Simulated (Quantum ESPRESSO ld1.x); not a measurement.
Problem. These are the eigenvalues of the occupied orbitals of an atom or ion with whole-number occupations (Ry). All-electron calculation, Dirac Kohn-Sham, Engel-Vosko exchange with Perdew-Wang LDA correlation, spin-unpolarised, spherical densities, point nucleus. Program: ld1.x of Quantum ESPRESSO 7.5.

| orbital | eigenvalue |
|---|---|
| 1s1/2 | -9216.71 |
| 2s1/2 | -2100.86 |
| 2p1/2 | -2046.25 |
| 2p3/2 | -1744.83 |
| 3s1/2 | -820.714 |
| 3p1/2 | -799.895 |
| 3p3/2 | -720.067 |
| 4d3/2 | -376.600 |
| 4d5/2 | -369.752 |

Which element is it, and in what charge state? The configuration may be excited. Open shells, if any, are shared by 2j + 1.

Solution. Z = 93, neptunium, charge +74: Np74+ in [Ar] 4d1. The list shows which subshells hold electrons but not how many an open one holds; the 1s level, -4608.4 hartree, gives Z - s = 96.0 by -(Z - s)^2/2, which with screening and relativity narrows Z to a few neighbours, and the depths of the outer levels then fix element, charge and occupations together.

The run behind this took 0.75 s on one thread of Intel Xeon at 2.6 GHz. The host was shared with other jobs.
